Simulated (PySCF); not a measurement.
**Nuclear repulsion and electron count by hand**

System: CH₃O, charge -1, singlet, geometry from GFN2-xTB (a state made from the parent by changing its charge). Level: PySCF with WB97M-V/def2-SVPD. Sums are taken with unrounded values, so a last digit can differ.

Coordinates (Å):

```
atom         x         y         z
----  --------  --------  --------
C1    -0.51390   0.07627   0.02224
O2     0.76449  -0.11346  -0.03308
H3    -1.00022  -0.07495   1.06092
H4    -0.87862   1.13346  -0.27366
H5    -1.15368  -0.60845  -0.65604
```

Task: Work out the nuclear repulsion energy and the numbers of alpha and beta electrons.

Result: In atomic units each pair adds Z_i Z_j / r_ij, with r in bohr (1 bohr = 0.529177 Å).
| pair | r (Å) | r (bohr) | Z_i Z_j | term (Eh) |
|---|---|---|---|---|
| C1-O2 | 1.2936 | 2.4445 | 48 | 19.6359 |
| C1-H3 | 1.1568 | 2.1861 | 6 | 2.7447 |
| C1-H4 | 1.1568 | 2.1861 | 6 | 2.7447 |
| C1-H5 | 1.1568 | 2.1861 | 6 | 2.7447 |
| O2-H3 | 2.0767 | 3.9243 | 8 | 2.0386 |
| O2-H4 | 2.0767 | 3.9243 | 8 | 2.0386 |
| O2-H5 | 2.0767 | 3.9243 | 8 | 2.0386 |
| H3-H4 | 1.8045 | 3.4100 | 1 | 0.2933 |
| H3-H5 | 1.8045 | 3.4100 | 1 | 0.2933 |
| H4-H5 | 1.8045 | 3.4100 | 1 | 0.2933 |
The sum is 34.8653 Eh; PySCF gives 34.8653 Eh. The atomic numbers add up to 17, so at charge -1 there are 18 electrons; multiplicity 1 means 0 unpaired, so 9 alpha and 9 beta.
